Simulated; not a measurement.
Md65+, 36 electrons, occupied as [Kr].

Calculated with a radial shooting solver on a logarithmic mesh with Libxc functionals: non-relativistic Kohn-Sham, PBE, spin-polarised, spherical densities, point nucleus; relativity is left out, which matters for an element this heavy.

Energy parts (hartree):
| part | energy |
|---|---|
| total | -28420.8721 |
| kinetic | 28418.7943 |
| electron-nucleus | -61235.7686 |
| Hartree | 4738.7285 |
| exchange-correlation | -342.6262 |

Orbitals (lengths in bohr, moments of r in powers of bohr):
orbital  occ.  eigenvalue (hartree)       <r^4>      <r^2>
1s          2             -4628.078   2.249e-07  0.0002990
2s          2             -937.6403  0.00003435   0.004543
2p          6             -914.7992  0.00002116   0.003326
3s          2             -343.6716   0.0009825    0.02595
3p          6             -332.8504   0.0008365    0.02348
3d         10             -313.1625   0.0005126    0.01750
4s          2             -172.6563     0.01205    0.09382
4p          6             -167.6374     0.01149    0.09090

The highest occupied level is 4p at -4561.6 eV. Summed over all electrons, <r^2> = 1.130 bohr^2, which gives a Langevin (diamagnetic) susceptibility term of -0.895 x 10^-6 cm^3/mol.

Run time: the calculation behind this needed 0.14 s of wall time on one thread (processor not recorded).
